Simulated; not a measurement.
Species: Hs4+. Configuration: [Hg] 5f14 6p5 6d5 (not the ground configuration). Method: scalar-relativistic Kohn-Sham, r2SCAN, spin-polarised, spherical densities, finite nucleus; open shells are filled with parallel spins first (spin-orbit coupling, left out, can overturn this in heavy ions); meta-GGA in the generalised Kohn-Sham scheme; Fermi nuclear charge, rms radius 5.97 fm (estimated from 0.836 A^(1/3) + 0.57 fm); computed with a radial shooting solver on a logarithmic mesh with Libxc functionals.

Normalised radial functions P(r) = r R(r), r in bohr:

```
   r/bohr * 6s down, o 5f up, + 6d up (the largest magnitude, 1.21, reaches the edge; | marks zero, & curves that meet)
0.0009954                             &  *
 0.001349                             &  *
 0.001843                             &   *
 0.002498                             &   *
 0.003385                             &   *
 0.004588                             &   *
 0.006218                             &  *
 0.008427                             & *
  0.01142                             &
  0.01548                          *  o+
  0.02115                        *    o+
  0.02866                       *     o +
  0.03884                          *  |o +
  0.05264                             | & +
  0.07134                             |    & *
  0.09668                             |  +   *o
    0.131                           *+|            o
   0.1776                  *     +    |              o
   0.2426                       &     |          o
   0.3288                            o|+         *
   0.4456            o                |        +    *
   0.6039  o                     *    |       +
   0.8185    &                     +  |
    1.109    *       o +              |
    1.503         +      *    o       |
    2.037             +           *o  |
    2.783                     +      o*
    3.772                           + &
    5.112                             &
    6.929                             &
```

6s down: eigenvalue -149.76 eV, 5 radial nodes at r = 0.0111, 0.0479, 0.125, 0.271, 0.568 bohr, <r> = 1.01 bohr, 90 % of the charge inside 1.43 bohr. 5f up: eigenvalue -89.784 eV, 1 radial node at r = 0.321 bohr, <r> = 0.800 bohr, 90 % of the charge inside 1.22 bohr. 6d up: eigenvalue -47.621 eV, 3 radial nodes at r = 0.125, 0.319, 0.765 bohr, <r> = 1.71 bohr, 90 % of the charge inside 2.49 bohr.

Run time: the calculation behind this took 0.41 s (wall time) on one thread (processor not recorded).
